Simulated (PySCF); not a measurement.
Al2(mu-F)2(F)4 (Al2F6), SMILES [F][Al]([F])[F].[F][Al]([F])[F] (of the two monomers; the molecule is their bridged dimer), neutral, multiplicity 1.

Geometry optimised at B3LYP-D3(BJ)/def2-SVP. The isomer is the one that the SMILES or the coordinates give; other isomers of the formula were not compared.

Two levels are set side by side: PBE/def2-TZVP (PySCF) and ωB97X/def2-TZVP (PySCF). Same geometry, gas phase. Differences are taken from unrounded values.

| quantity | ωB97X |
|---|---|
| orbital gap (eV) | 15.27 |
| highest occupied level (eV) | -14.55 |
| lowest empty level (eV) | 0.72 |
| mean polarisability (bohr³) | 35.5 |

Question: What does PBE give, and how far is it from ωB97X? (An estimate is asked for; the answer gives what the named calculation found.)

Answer: 
```csv
quantity,PBE,PBE minus ωB97X
orbital gap (eV),7.58,-7.69
highest occupied level (eV),-9.86,4.69
lowest empty level (eV),-2.28,-3.00
mean polarisability (bohr³),38.9,3.4
```

PBE's occupied levels lie high since its potential decays too fast outside the molecule; exact exchange lowers them and widens the gap. Loosely held outer electrons make PBE densities more polarisable. Differences between two approximate levels are no errors against the true value.

Rough cost on one machine, each run with all the roots and properties that it gave: ωB97X against PBE within a factor of 2.
